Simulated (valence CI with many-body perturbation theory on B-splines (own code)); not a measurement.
# E1 line list for Th IX

Method: relativistic CI+MBPT: four valence electrons over a frozen Dirac-Fock core [Xe] 4f14 5d10, radial functions for each j: 8 s, 8 p, 9 d, 9 f, 6 g, 3 h, 2 i, with the one-electron correlation potential Σ1, the two-electron term Σ2, the three-electron term Σ3, Breit, model QED; selected CI, second order for the rest, scaled by the run's own slope (own B-spline code, finite nucleus).

No measured levels were compared; by estimate levels hold to about 250 cm⁻¹ or 0.2 % of their energy and the worst to 1 %, as in measured heavy ions of charge 2 to 7; those with d or f electrons hold less well. Core correlation moves these levels by up to 16000 cm⁻¹, and in measured spectra 5 to 20 % of such shifts remained as error; rates that hang on mixing are uncertain with them.

Lines 1 to 50 of 216 in falling wavelength, among levels below 51.059 eV, chosen from the strongest by gf and those to the six lowest levels. Wavelengths and rates use the calculated energies, so an error of 500 cm⁻¹ moves a line at 2262 Å by 1.1 % and its rate by three times that or more. Electric multipoles are in the length gauge, E1 and E2 with the static RPA response of the core. Weak lines are less certain than strong ones. Lines between different terms over intervals too small for the method are left out, as are lines whose strength nearly cancels. Where a level lies close to another of its J and parity, the split of strength between their lines is uncertain. The highest levels of a list are the least certain.

Levels are named by their leading jj configuration (3d3/2^4 stands for four electrons in 3d with j = 3/2), which in mixed levels can hold well under half, so a name can repeat and another be missing. Letters in brackets count levels of one name in rising energy.

```tsv
λ vac (Å)	Upper	Lower	A (s⁻¹)	S (a.u.) with core polarisation	S without
2262	(6s 6p1/2^2 6p3/2) J=2	(5f5/2 6s^2 6p1/2) J=3	7.75e+04	2.21e-03	2.76e-03
1681	(6s 6p1/2^2 6p3/2) J=2	(6s^2 6p3/2^2) J=2	1.28e+06	1.50e-02	2.25e-02
1572	(6s 6p1/2^2 6p3/2) J=1	(6s^2 6p3/2^2) J=0	5.52e+05	3.17e-03	5.34e-03
1342	(6s 6p1/2 6p3/2^2) J=2 [b]	(5f5/2 6s^2 6p3/2) J=3	4.78e+07	2.85e-01	3.67e-01
1218	(6s 6p1/2^2 6p3/2) J=1	(6s^2 6p3/2^2) J=2	9.74e+05	2.61e-03	5.44e-03
1004	(6s 6p1/2 6p3/2^2) J=2 [a]	(5f5/2 6s^2 6p1/2) J=2	7.92e+07	1.98e-01	2.57e-01
1003	(6s^2 6p1/2 6d3/2) J=2	(5f7/2 6s^2 6p1/2) J=3	9.07e+07	2.26e-01	2.72e-01
997.2	(6s 6p1/2 6p3/2^2) J=2 [a]	(5f7/2 6s^2 6p1/2) J=3	9.85e+07	2.41e-01	2.90e-01
913.4	(6s^2 6p1/2 6d3/2) J=2	(5f5/2 6s^2 6p1/2) J=3	4.61e+08	8.68e-01	1.01e+00
912.5	(6s 6p1/2 6p3/2^2) J=3	(5f7/2 6s^2 6p1/2) J=4	3.51e+08	9.21e-01	1.08e+00
908.6	(6s 6p1/2 6p3/2^2) J=2 [a]	(5f5/2 6s^2 6p1/2) J=3	3.37e+08	6.23e-01	7.14e-01
900.1	(6s^2 6p3/2 6d3/2) J=2	(5f7/2 6s^2 6p3/2) J=3	1.29e+08	2.31e-01	2.75e-01
898.6	(5f5/2 6s 6p1/2 6p3/2) J=3 [b]	(5f7/2 6s^2 6p3/2) J=4	6.66e+07	1.67e-01	1.96e-01
884.2	(6s^2 6p3/2 6d5/2) J=2	(5f7/2 6s^2 6p3/2) J=3	3.99e+08	6.80e-01	7.88e-01
868.0	(5f5/2 6s 6p1/2 6p3/2) J=3 [a]	(5f5/2 6s^2 6p3/2) J=2	5.23e+07	1.18e-01	1.65e-01
866.1	(6s^2 6p3/2 6d5/2) J=4	(5f7/2 6s^2 6p3/2) J=5	5.80e+08	1.67e+00	1.89e+00
865.3	(6s^2 6p3/2 6d5/2) J=2	(5f5/2 6s^2 6p3/2) J=2	1.43e+08	2.29e-01	2.67e-01
862.5	(6s^2 6p1/2 7s) J=1 [a]	(5f5/2 6s^2 6p3/2) J=2	1.71e+08	1.62e-01	1.82e-01
858.8	(6s^2 6p3/2 6d3/2) J=0	(5f5/2 6s^2 6p3/2) J=1	5.09e+08	1.59e-01	1.73e-01
847.5	(5f5/2 6s 6p1/2 6p3/2) J=3 [a]	(5f5/2 6s^2 6p3/2) J=4	1.50e+08	3.16e-01	3.29e-01
839.1	(6s^2 6p1/2 7s) J=1 [b]	(5f5/2 6s^2 6p3/2) J=2	1.43e+08	1.25e-01	1.28e-01
838.1	(5f5/2 6s 6p1/2 6p3/2) J=4	(5f7/2 6s^2 6p3/2) J=5	3.94e+08	1.03e+00	1.22e+00
835.4	(6s^2 6p3/2 6d5/2) J=4	(5f5/2 6s^2 6p3/2) J=4	4.13e+07	1.07e-01	1.03e-01
834.1	(6s^2 6p1/2 6d3/2) J=1	(5f5/2 6s^2 6p1/2) J=2	9.70e+08	8.34e-01	9.77e-01
826.7	(6s^2 6p3/2 6d3/2) J=2	(5f5/2 6s^2 6p3/2) J=3	2.94e+08	4.10e-01	4.28e-01
821.6	(5f5/2 6s 6p1/2 6p3/2) J=1 [b]	(5f7/2 6s^2 6p3/2) J=2	2.06e+08	1.69e-01	1.88e-01
820.9	(6s 6p1/2 6p3/2^2) J=3	(5f5/2 6s^2 6p1/2) J=3	3.36e+07	6.42e-02	7.97e-02
812.6	(5f7/2 6s 6p1/2 6p3/2) J=5	(5f7/2 6s^2 6p3/2) J=5	5.47e+07	1.59e-01	2.42e-01
811.8	(5f5/2 6s 6p1/2 6p3/2) J=1 [a]	(5f5/2 6s^2 6p3/2) J=2	2.43e+08	1.93e-01	2.52e-01
810.3	(5f5/2 6s 6p1/2 6p3/2) J=3 [b]	(5f5/2 6s^2 6p3/2) J=4	4.02e+08	7.38e-01	8.65e-01
809.3	(5f5/2 6s 6p1/2 6p3/2) J=4	(5f5/2 6s^2 6p3/2) J=4	4.59e+07	1.08e-01	1.25e-01
803.9	(6s^2 6p1/2 6d5/2) J=3	(5f7/2 6s^2 6p1/2) J=4	4.09e+08	7.35e-01	7.88e-01
801.5	(6s^2 6p1/2 6d3/2) J=2	(6s^2 6p3/2^2) J=2	2.02e+07	2.57e-02	3.77e-02
797.8	(6s 6p1/2 6p3/2^2) J=2 [a]	(6s^2 6p3/2^2) J=2	2.35e+07	2.95e-02	5.46e-02
792.6	(6s^2 6p1/2 6d5/2) J=3	(5f5/2 6s^2 6p1/2) J=2	1.23e+08	2.11e-01	2.93e-01
788.3	(6s^2 6p1/2 6d5/2) J=3	(5f7/2 6s^2 6p1/2) J=3	8.17e+07	1.38e-01	1.78e-01
786.5	(6s^2 6p1/2 6d3/2) J=1	(6s^2 6p3/2^2) J=0	1.83e+07	1.31e-02	1.75e-02
785.8	(5f5/2 6s 6p1/2 6p3/2) J=3 [c]	(5f7/2 6s^2 6p3/2) J=4	2.54e+08	4.26e-01	4.83e-01
785.5	(5f7/2 6s 6p1/2 6p3/2) J=5	(5f5/2 6s^2 6p3/2) J=4	4.50e+07	1.18e-01	1.85e-01
782.1	(6s^2 6p1/2 6d5/2) J=2	(5f7/2 6s^2 6p1/2) J=3	6.96e+08	8.22e-01	9.35e-01
780.2	(5f5/2 6s 6p1/2 6p3/2) J=4	(5f5/2 6s^2 6p3/2) J=3	7.79e+07	1.64e-01	2.61e-01
778.4	(5f5/2 6s 6p1/2 6p3/2) J=2 [a]	(5f5/2 6s^2 6p3/2) J=3	2.34e+08	2.72e-01	3.35e-01
777.0	(5f7/2 6s 6p1/2 6p3/2) J=4 [a]	(5f7/2 6s^2 6p3/2) J=5	1.13e+08	2.36e-01	2.97e-01
775.7	(6s^2 6p3/2 6d5/2) J=1	(5f7/2 6s^2 6p3/2) J=2	6.04e+08	4.18e-01	4.77e-01
762.3	(5f5/2 6s 6p1/2 6p3/2) J=5	(5f7/2 6s^2 6p3/2) J=5	1.77e+08	4.25e-01	6.40e-01
752.2	(5f7/2 6s 6p1/2 6p3/2) J=4 [a]	(5f5/2 6s^2 6p3/2) J=4	2.03e+08	3.84e-01	5.54e-01
746.3	(5f5/2 6s 6p1/2 6p3/2) J=1 [b]	(5f5/2 6s^2 6p3/2) J=1	1.59e+08	9.79e-02	1.53e-01
745.3	(6s^2 6p3/2 6d5/2) J=3	(5f7/2 6s^2 6p3/2) J=4	2.83e+08	4.05e-01	4.21e-01
744.2	(5f7/2 6s 6p1/2 6p3/2) J=3 [b]	(5f7/2 6s^2 6p3/2) J=4	1.61e+08	2.29e-01	2.76e-01
739.9	(5f5/2 6s 6p1/2^2) J=2	(5f5/2 6s^2 6p1/2) J=2	2.34e+08	2.34e-01	3.34e-01
```

Timing: the run behind this took 7.9 min of wall time on one thread of Intel Xeon at 2.3 GHz. The host was shared, so the time is rough.
